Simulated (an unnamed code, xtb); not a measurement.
PBE against PBE0 for C2H8GaN (SMILES C[N](C)[GaH2]), multiplicity 1. Each level is taken at its own relaxed geometries (xtb for GFN2-xTB; the unnamed code for the rest; where no basis is named, def2-TZVP; DFT functionals carry a dispersion term only where D3 is named).

The structure compared is the lowest at PBE0 among those that both levels reach and that pass the checks made (modes over 15 cm⁻¹, clear bonding, no singlet with degenerate open orbitals and, where defined, T1 under 0.022 for singlets or 0.03 for open shells and <S²> within 0.1 of the pure value). Its geometry at PBE0:

```xyz
12

C      0.1044     1.3821    -0.2079
N      0.0270    -0.0473    -0.0479
C     -0.6426    -0.4385     1.1659
Ga     0.7038    -1.2341    -1.2528
H     -0.8951     1.8405    -0.2355
H      0.6512     1.8526     0.6225
H      0.6175     1.6409    -1.1363
H     -1.6744    -0.0587     1.1987
H     -0.1276    -0.0472     2.0557
H     -0.6828    -1.5261     1.2531
H      0.5231    -2.7459    -0.9051
H      1.3956    -0.6182    -2.5104
```
Charge 0, spin multiplicity 1.

```
quantity                               GFN2-xTB    PBE   PBE0  PBE − PBE0
-------------------------------------  --------  -----  -----  ----------
mean C–H bond (Å)                         1.097  1.105  1.097      +0.007
mean Ga–H bond (Å)                        1.552  1.569  1.562      +0.007
mean N–C bond (Å)                         1.450  1.451  1.440      +0.011
mean N–Ga bond (Å)                        1.821  1.839  1.822      +0.017
highest mode (cm⁻¹)                        2921   3034   3115         -81
harmonic zero-point energy (kcal/mol)     56.51  58.07  59.98       -1.91
```

The ab initio and DFT runs are restricted. Only some starts were tried; other isomers or loose complexes may lie lower. Modes are matched by rank, not by symmetry. 

PBE0 is itself an approximate functional, so these are differences between two approximations. Differences are taken before rounding.
Bonds are judged by distance (1.2 times the sum of covalent radii, 1.32 for bridging hydrogen, 1.5 where pieces are held stiffly; atoms across a flat four-ring of two O, N, S or halogen bridges, and doubly bridged s-block atoms, are not joined).
